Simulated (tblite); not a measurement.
Computed with GFN2-xTB (tblite): harmonic, unscaled wavenumbers at the GFN2-xTB geometry, gas phase. Errors from tens to a few hundred cm⁻¹ against measured bands are possible. Modes of hydrogen on silicon can be 10 to 20 % off. One conformer each. Thermal functions are those of the rigid rotor and harmonic oscillator, without mixing of conformers.

Question: Order these by their zero-point energy, highest first (kJ/mol).
A. `C=C=C(C)[SiH2]CC`
B. `C[C@@]1(F)CCC1=S`
C. `C[SiH2]O/C=C/F`
D. `C(C)(CC(F)=O)C`

Answer: A (404.7), D (345.9), B (280.7), C (238.2).

```tsv
SMILES	atoms	mass (u)	symmetry number	modes under 300 cm⁻¹	ZPE (kJ/mol)	S translation (J/(mol K))	S rotation	S vibration	S	Cp
C=C=C(C)[SiH2]CC	19	112.07	1	9	404.7	167.7	120.8	138.8	427.3	165.0
CC(C)CC(=O)F	16	104.06	1	5	345.9	166.8	116.7	91.0	374.4	128.6
C[C@@]1(F)CCC1=S	14	118.03	1	4	280.7	168.4	117.3	73.1	358.7	118.7
C[SiH2]O/C=C/F	13	106.03	1	5	238.2	167.0	115.8	103.4	386.3	129.1
```

Entropies and Cp are for 298.15 K and 1 bar.

Time and hardware: 4 timed runs behind this (GFN2-xTB harmonic vibrations; inputs of 13 to 19 atoms) took 0.31 to 1.2 s of wall time each, on one thread of various AMD EPYC, Arm Neoverse and Intel Xeon processors. The hosts were shared with other jobs, which can slow a run.
